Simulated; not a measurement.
Reactions of C$_{2}$H$_{10}$SiSn, SMILES `[CH3][SnH2][CH2][SiH3]`.

Gas-phase electronic energies from the program, PBE0-D4/def2-TZVP geometries. CCSD(T)/CBS adds triple-zeta CCSD(T) − MP2 to the extrapolated MP2 energy (def2 sets, frozen cores). This one scheme is used for every species. DFT in def2-TZVPP. B3LYP here is the variant with VWN-RPA as its local correlation; programs differ in this. def2 core potentials past Kr. For Ga, Ge, In, Sn outer-core shells are correlated without core-valence functions, which leaves a few kJ/mol of doubt a bond. Scalar relativity is left out up to krypton. Each species was taken in one conformer, which may not be the lowest.

```csv
reaction,B3LYP-D4 (kJ/mol),CCSD/CBS(def2) (kJ/mol),B2PLYP (kJ/mol),PBE0-D4 (kJ/mol),CCSD(T)/CBS(def2) (kJ/mol)
`[CH3][SnH2][CH2][SiH3]` + `C=O` → `[CH3][SnH2][CH]=O` + `C[SiH3]`,5,18,7,9,18
`[CH3][SnH2][CH2][SiH3]` + `CC[O][InH2]` → `CC[O][SnH2][CH3]` + `[SiH3][CH2][InH2]`,12,11,9,11,13
`[CH3][SnH2][CH2][SiH3]` + `NC(N)O` → `NC(O)N[SiH3]` + `[CH3][SnH2][CH3]`,-44,-41,-45,-37,-39
`[CH3][SnH2][CH2][SiH3]` + `OB(O)O` → `OB(O)OC[SiH3]` + `[CH3][SnH3]`,108,124,112,115,126
`[CH3][SnH2][CH2][SiH3]` + `O=C=[N][GaH][Cl]` → `[CH3][SnH2][N]=C=O` + `[SiH3][CH2][GaH][Cl]`,11,11,11,12,11
`[CH3][SnH2][CH2][SiH3]` + `[OH][GeH2][O][SiH3]` → `[SiH3][O][GeH2][O][SiH3]` + `[CH3][SnH2][CH3]`,-99,-97,-100,-87,-94
`[CH3][SnH2][CH2][SiH3]` + `F[Si](F)(F)CS` → `[SiH3][CH2][SnH2][SH]` + `CC[Si](F)(F)F`,-102,-100,-100,-103,-99
`[CH3][SnH2][CH2][SiH3]` + `N=C=C(O)F` → `OC(F)=C=N[SiH3]` + `[CH3][SnH2][CH3]`,-48,-43,-51,-40,-41
`[CH3][SnH2][CH2][SiH3]` + H–F → `[CH3][SnH2][CH2]F` + SiH₄,104,123,106,116,126
`[CH3][SnH2][CH2][SiH3]` + `[CH3][AlH2]` → `[CH3][SnH2][CH2][AlH2]` + `C[SiH3]`,-9,-10,-11,-10,-11
```

Largest T1 diagnostic: 0.016, for `CC[O][InH2]`.

Wall times of runs on species here (2 to 15 atoms): PBE0-D4/def2-TZVPP single point (28 runs), 0.15 to 16 s each on 2 to 8 threads, plus one NVIDIA H100 GPU for 3 of the runs; PBE0-D4/def2-TZVP vibrational analysis (18 runs), 1.2 s to 5.3 min each on 2 to 8 threads, plus one NVIDIA H100 GPU for one of the runs. They ran on various AMD EPYC, Arm Neoverse and Intel Xeon processors (where recorded). Some hosts and some GPUs were shared with other jobs. The program was a development build.
